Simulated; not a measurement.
The gradient vanishes at this geometry of TaF5.

```xyz
6

Ta     0.0147     0.2013     0.1072
F      1.1607    -1.2074     0.8829
F     -1.2334     0.1865    -1.4238
F      0.1333     1.8403     0.9779
F      1.3068    -0.0248    -1.3691
F     -1.3823    -0.9958     0.8250
```
Charge 0, spin multiplicity 3.

Is this stationary point a minimum or a saddle point for PBE/def2-TZVP with def2 ECPs, unrestricted? Give the evidence from the Hessian.

First-order saddle, 86i cm⁻¹. Vibrational wavenumbers (cm⁻¹): 86i, 75, 94, 96, 160, 160 (the lowest ones). The lowest imaginary mode moves mainly F2, F5, F6, F3. Stepping along it and relaxing lowers the energy by 0.14 kcal/mol: the bonds are kept (that point against this one: another conformation or arrangement), and the point group is then Cs (minimum). Another start of this set ends 8.70 kcal/mol lower than the final point (same bonds; that end against this one: F–Ta 1.88/2.03/2.15 against 1.86/1.98 Å; sorted bond angles differing by up to 36°, perhaps another electronic state; Cs). At the final point <S²> = 2.00. Spin–orbit coupling is left out, which matters for heavy atoms. The multiplicity was held at 3; other spin states were not computed. TaF5 is a d⁰ compound with a closed-shell singlet ground state, so these structures belong to an excited, fluorine-to-metal charge-transfer triplet.
